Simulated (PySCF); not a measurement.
## Telling isomers of C6H8N2 apart by NMR

[PySCF: GIAO PBE0/pcSseg-1 shieldings; spin–spin couplings from B3LYP/pcJ-1 (spin–dipole term left out of most H,H and C,H couplings); coordinates at the GFN2-xTB level; one computed conformer; gas phase; non-relativistic; equivalent nuclei averaged]

Chemical shifts δ = σref − σ; ¹H, ¹³C vs TMS, all at this level. Multiplet labels drop J under 1 Hz and among equivalent protons, and merge close values. Unscaled 3J(H,H) run several per cent high. Where no couplings were computed, multiplicities follow the n + 1 count of equivalent neighbours, and m marks all less simple cases (inequivalent or close neighbours, rings, F or P nearby). Shifts are as computed. Against solution values, carbons near 30 ppm lie about +3 ppm off and those near 130 ppm about +5 ppm. Of 1211 compounds with measured shifts, 218 miss one by over three times the rms of a fit or turn the order of signals round; such compounds aren't used in these exercises. OH and NH positions are gas-phase values without hydrogen bonding to other molecules.

(1) Tabulate the signals of `NCc1cccnc1`, `Cc1ccc(C)nn1`, `C=C/N=C/C#CCN`, `C=CC(C=C)=NN=C` and their relative energies.

(2) What is the quickest way to tell Cc1ccc(C)nn1 from C=C/N=C/C#CCN?

(3) What is the quickest way to tell NCc1cccnc1 from Cc1ccc(C)nn1?

(4) What is the quickest way to tell NCc1cccnc1 from C=C/N=C/C#CCN?

## Answers

(1) 
```json
{"SMILES": "NCc1cccnc1", "carbon types": "1×C 4×CH 1×CH2", "δC": "154.6, 154.1, 147.2, 140.2, 128.9, 51.5", "δH": "8.90 (dd, 1H), 8.85 (d, 1H), 7.71 (dt, 1H), 7.42 (dd, 1H), 3.86 (s, 2H), 0.69 (br s, 2H)", "E rel. (kcal/mol)": "0.0"}
{"SMILES": "Cc1ccc(C)nn1", "carbon types": "2×C 2×CH 2×CH3", "δC": "161.0, 129.9, 24.9", "δH": "7.32 (s, 2H), 2.91 (s, 6H)", "E rel. (kcal/mol)": "12.2"}
{"SMILES": "C=C/N=C/C#CCN", "carbon types": "2×C 2×CH 2×CH2", "δC": "154.1, 146.4, 128.2, 110.2, 90.6, 36.7", "δH": "7.53 (s, 1H), 7.13 (m, 1H), 6.08 (m, 1H), 5.51 (m, 1H), 3.81 (s, 2H), 1.00 (br s, 2H)", "E rel. (kcal/mol)": "68.4"}
{"SMILES": "C=CC(C=C)=NN=C", "carbon types": "1×C 2×CH 3×CH2", "δC": "134.6, 133.7, 126.5, 126.4, 123.0, 112.5", "δH": "6.70 (m, 1H), 6.46 (m, 1H), 6.36 (m, 1H), 6.28 (m, 1H), 6.14 (m, 1H), 5.79 (m, 1H), 5.78 (m, 1H), 5.68 (m, 1H)", "E rel. (kcal/mol)": "70.5"}
```

Energies are electronic energies at PBE0/pcSseg-1 on these geometries, without zero-point or thermal terms, each for the one conformer computed, which needn't be the lowest.

(2) Count the carbon signals: 3 against 6. The first has a methyl carbon on an aromatic ring (CH3) at 24.9 ppm, the second a terminal =CH2 carbon at 128.2 ppm. Their most deshielded carbons lie at 161.0 and 154.1 ppm.

(3) Count the carbon signals: 6 against 3. The first has an sp3 CH2 bonded to N, on an aromatic ring at 51.5 ppm, the second a methyl carbon on an aromatic ring (CH3) at 24.9 ppm. Their most deshielded carbons lie at 154.6 and 161.0 ppm. In the proton spectra the most deshielded non-exchanging signals are 8.90 (dd, J = 5.5, 1.5 Hz, 1H) and 7.32 (s, 2H).

(4) Both give the same number of carbon signals, but DEPT or the intensities differ. The first has a substituted aromatic carbon (C) at 147.2 ppm, the second a terminal =CH2 carbon at 128.2 ppm. Their most deshielded carbons lie at 154.6 and 154.1 ppm. In the proton spectra the most deshielded non-exchanging signals are 8.90 (dd, J = 5.5, 1.5 Hz, 1H) and 7.53 (s, 1H).

Wall time of the runs with 16 atoms in the input: PBE0/pcSseg-1 NMR shielding (4 runs), 22 to 33 s each; B3LYP/pcJ-1 indirect spin-spin coupling, 70 s. They ran on one thread of Arm Neoverse V1 (where recorded). This isn't a like-for-like benchmark. Some hosts were shared, so the times are rough.
